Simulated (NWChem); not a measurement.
# C$_{3}$H$_{7}$Cu; SMILES of its parts C=C.[CH3][Cu]

```xyz
11

Cu    -0.0063     0.2177     0.0002
C      0.0115     2.1227     0.0000
H     -1.0172     2.5174    -0.0257
H      0.5184     2.5599    -0.8719
H      0.4765     2.5626     0.8934
C      0.6990    -1.6201    -0.0001
C     -0.6830    -1.6347    -0.0001
H      1.2615    -1.7761    -0.9191
H      1.2616    -1.7767     0.9188
H     -1.2411    -1.8047     0.9192
H     -1.2411    -1.8041    -0.9195
```
Atoms are numbered in this order, from 1.

All runs: NWChem. Pople sets run with spherical d functions. Coordinates come from a B3LYP/6-31G* (spherical d) optimisation. Level MN15/6-31G*: energy and gradient on several grids; changes count from the extra-fine grid, which is no exact limit either.

Problem. Which is the coarsest grid (fine; xfine; xcoarse; coarse; medium) from which on the energy stays within 100 μHa and each gradient component within 200 μHa/bohr of xfine?

Solution. medium.
```
grid     size of the energy change (μHa)  largest change of a gradient component (μHa/bohr)  time, medium = 1 (rough)
-------  -------------------------------  -------------------------------------------------  ------------------------
xcoarse                            30000                                               5000                   about 1
coarse                               800                                                400                   about 1
medium                              < 10                                                 70                   about 1
fine                                < 10                                               < 30                   about 1
xfine                               < 10                                               < 30                         2
```
